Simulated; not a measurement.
Relaxation of CH5BN2 (9 atoms, charge 0, multiplicity 1), to a largest force component of 0.015 eV/Å in at most 40 steps.

The calculation used an electronic-structure code, RKS BLYP/def2-SVP.

```xyz
9
Properties=species:S:1:pos:R:3
B -0.692 1.387 -0.152
C -0.032 0.168 0.099
N 1.358 -0.062 -0.099
N -0.670 -0.988 0.636
H -1.188 2.420 -0.157
H 1.926 0.689 0.269
H 1.663 -0.954 0.275
H -0.459 -1.829 0.109
H -1.670 -0.867 0.719
```

Where does it end, and by what steps?

The forces met the threshold. After 12 steps the energy has fallen by 0.382 eV; H7 moved furthest, 0.74 Å.

```
step  energy less start (eV)  largest force component (eV/Å)  accepted
   0                  0.0000                           1.063       yes
   1                 -0.1385                           0.377       yes
   2                 -0.1974                           0.840       yes
   3                 -0.3117                           0.416       yes
   4                 -0.3631                           0.389       yes
   5                 -0.3574                           0.850        no
   6                 -0.3753                           0.101       yes
   7                 -0.3770                           0.287       yes
   8                 -0.3811                           0.118       yes
   9                 -0.3816                           0.080       yes
  10                 -0.3818                           0.032       yes
  11                 -0.3818                           0.099        no
  12                 -0.3819                           0.003       yes
```

```xyz
9
Properties=species:S:1:pos:R:3
B -0.643 1.334 0.013
C 0.066 0.115 0.177
N 1.447 -0.187 0.042
N -0.718 -1.069 0.452
H -1.301 2.311 -0.164
H 2.014 0.611 -0.262
H 1.844 -0.600 0.900
H -0.860 -1.669 -0.375
H -1.611 -0.881 0.917
```

Time of the run: 23 s on 1 thread of Intel(R) Xeon(R) 6975P-C (Granite Rapids), with other jobs on the host, peak memory 0.15 GiB.
